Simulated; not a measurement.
Program: an electronic-structure code.

Input file:

```yaml
crystal:
  lattice:
    - [0.0, 5.43, 5.43]
    - [5.43, 0.0, 5.43]
    - [5.43, 5.43, 0.0]
  atoms:
    - { symbol: Si, position: [0.01215043, -0.02931896, 0.01155203] }
    - { symbol: Si, position: [0.12673139, 0.11217529, 0.12608032] }
    - { symbol: Si, position: [0.01308015, -0.00169381, 0.49739529] }
    - { symbol: Si, position: [0.1546609, 0.11285756, 0.61188877] }
    - { symbol: Si, position: [-0.01428032, 0.48601881, -0.01497326] }
    - { symbol: Si, position: [0.10922174, 0.60953702, 0.10847155] }
    - { symbol: Si, position: [0.01224617, 0.51249365, 0.46961146] }
    - { symbol: Si, position: [0.12672009, 0.62700784, 0.61120618] }
    - { symbol: Si, position: [0.49804196, -0.00166556, 0.01238836] }
    - { symbol: Si, position: [0.61255462, 0.11286666, 0.15396318] }
    - { symbol: Si, position: [0.51571229, 0.01604583, 0.51502337] }
    - { symbol: Si, position: [0.63920083, 0.13952904, 0.63852338] }
    - { symbol: Si, position: [0.47035665, 0.5124465, 0.01159774] }
    - { symbol: Si, position: [0.61188358, 0.62702701, 0.12608926] }
    - { symbol: Si, position: [0.49801768, 0.51341581, 0.49739938] }
    - { symbol: Si, position: [0.61256545, 0.6549839, 0.61191181] }
    - { symbol: Au, position: [0.81212499, 0.3124461, 0.81140818] }
magnetization:
  spin_polarized: true
basis:
  ecutwfc: 500.0
kpoints:
  mp_grid: { grid: [2, 2, 2] }
hamiltonian:
  xc: r2scan
  pseudopotentials: { kind: paw, paw: { folder: soft_1 } }
scf:
  occupations: { method: gaussian, width: 0.02 }
  lower_state_search: "off"
  max_iter: 81
neb:
  images: 3
  f_tol: 0.05
  max_iterations: 8
  order_check: false
  spring: 100.0
  optimiser: fire
  final_atoms:
    - { symbol: Si, position: [0.01215043, -0.02931896, 0.01155203] }
    - { symbol: Si, position: [0.12673139, 0.11217529, 0.12608032] }
    - { symbol: Si, position: [0.01308015, -0.00169381, 0.49739529] }
    - { symbol: Si, position: [0.1546609, 0.11285756, 0.61188877] }
    - { symbol: Si, position: [-0.01428032, 0.48601881, -0.01497326] }
    - { symbol: Si, position: [0.10922174, 0.60953702, 0.10847155] }
    - { symbol: Si, position: [0.01224617, 0.51249365, 0.46961146] }
    - { symbol: Si, position: [0.12672009, 0.62700784, 0.61120618] }
    - { symbol: Si, position: [0.49804196, -0.00166556, 0.01238836] }
    - { symbol: Si, position: [0.61255462, 0.11286666, 0.15396318] }
    - { symbol: Si, position: [0.51571229, 0.01604583, 0.51502337] }
    - { symbol: Si, position: [0.63920083, 0.13952904, 0.63852338] }
    - { symbol: Si, position: [0.47035665, 0.5124465, 0.01159774] }
    - { symbol: Si, position: [0.61188358, 0.62702701, 0.12608926] }
    - { symbol: Si, position: [0.49801768, 0.51341581, 0.49739938] }
    - { symbol: Si, position: [0.61256545, 0.6549839, 0.61191181] }
    - { symbol: Au, position: [0.81212499, 0.3124461, 0.81140818] }
```

Command:

```bash
$ dft run input.yaml --threads 4 --pin off --max-ram 10240MiB --backend cpu --events-out ev --progress --plain --runs-dir out
```

Q: What happens when this is run?

A: The input was rejected before any iteration.

```
Error: invalid value for `neb.final_atoms`: is identical to crystal.atoms — the two endpoints must differ for a path to exist
```

Time and hardware: a run of the r2SCAN path search behind this (17 atoms in its input) lasted 0.04 s of wall time on 4 threads of Arm Neoverse V2. The host was shared with other jobs. The program was a development build.
